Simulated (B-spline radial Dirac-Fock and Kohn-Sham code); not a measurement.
## Dipole and non-dipole photoemission parameters of Am 5p1/2

System: neutral americium, configuration [Rn] 5f7 7s2; threshold 298.0 eV (tabulated edge). Model: Dirac-Hartree-Slater photoionisation with a Latter tail; cross sections with all multipoles, angular parameters from the dipole term and its interference with E2. Program: an atomic code on a B-spline grid.

| hν (eV) | σ (kb) | β | γ | δ |
| --- | --- | --- | --- | --- |
| 393 | 57.6 | 0.656 | 0.501 | -0.014 |
| 400 | 54.7 | 0.585 | 0.462 | -0.008 |
| 493 | 32.3 | 0.030 | 0.051 | 0.054 |
| 635 | ? | ? | ? | ? |
| 665 | 20.2 | 0.084 | 0.049 | 0.073 |
| 800 | 16.6 | 0.382 | 0.262 | 0.057 |
| 860 | 15.6 | 0.510 | 0.349 | 0.049 |
| 864 | 15.5 | 0.518 | 0.354 | 0.049 |
| 888 | 15.1 | 0.566 | 0.386 | 0.046 |
| 1486.9 | 9.25 | 1.259 | 0.677 | 0.000 |
| 2100 | 6.29 | 1.505 | 0.561 | -0.011 |
| 2610 | 4.84 | 1.600 | 0.425 | -0.013 |
| 4000 | 2.67 | 1.697 | 0.143 | -0.014 |
| 4410 | 2.31 | 1.707 | 0.093 | -0.014 |
| 5000 | 1.90 | 1.716 | 0.043 | -0.013 |
| 5414.7 | 1.68 | 1.718 | 0.021 | -0.013 |
| 8850 | 0.718 | 1.699 | 0.088 | -0.012 |
| 9740 | 0.600 | 1.689 | 0.145 | -0.011 |
| 10500 | 0.521 | 1.680 | 0.200 | -0.010 |
| 10800 | 0.493 | 1.677 | 0.222 | -0.010 |

Q: Give the values at 635 eV.

A: σ = 21.4 kb, β = 0.027, γ = 0.010, δ = 0.075.

Values without a named source are computed, but for edge energies of neutral atoms, which are taken from tables.
